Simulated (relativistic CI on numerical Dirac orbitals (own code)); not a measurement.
Radial Dirac CI calculation of Cf54+: levels, rates and radial parameters.

Command:

```sh
python run_levels.py task.json out
```

Input:

```
atom Cf  Z=98  charge=54  electrons=44
nucleus A=251  rms_radius_fm=5.8435
hamiltonian dirac-coulomb  breit=on  qed=on  c_scale=1
orbitals kli  potential=per-configuration
slater_scale 1
correlation none
mixing on
configurations
  [Kr] 4d8
  [Kr] 4d7 4f
  [Ar] 3d10 4s2 4p5 4d9
  [Kr] 4d6 4f2
  [Ar] 3d10 4s2 4p4 4d10
  [Ar] 3d10 4s2 4p5 4d8 4f
  [Ar] 3d10 4s 4p6 4d9
  [Ar] 3d10 4s2 4p4 4d8 4f2
  [Ar] 3d10 4s 4p6 4d8 4f
  [Ar] 3d10 4p6 4d10
  [Ar] 3d10 4s2 4p5 4d7 4f2
  [Ar] 3d10 4s2 4p4 4d9 4f
  [Kr] 4d7 5s
  [Kr] 4d6 4f 5s
  [Ar] 3d10 4s 4p5 4d10
  [Ar] 3d10 4p6 4d8 4f2
  [Kr] 4d6 4f 5p
  [Kr] 4d7 5p
  [Ar] 3d10 4s 4p6 4d7 4f2
  [Ar] 3d10 4s 4p5 4d9 4f
end
```

Hardware: one thread of Neoverse-V2, on a shared host. Rates were computed among at most 60 levels.

**Question.** How large is the problem, and how long does it take?

**Answer.** 22211 determinants at the lowest M give 22211 levels; 143 SCF iterations in all; about 210 s of CPU and 1.6 GiB at the peak.
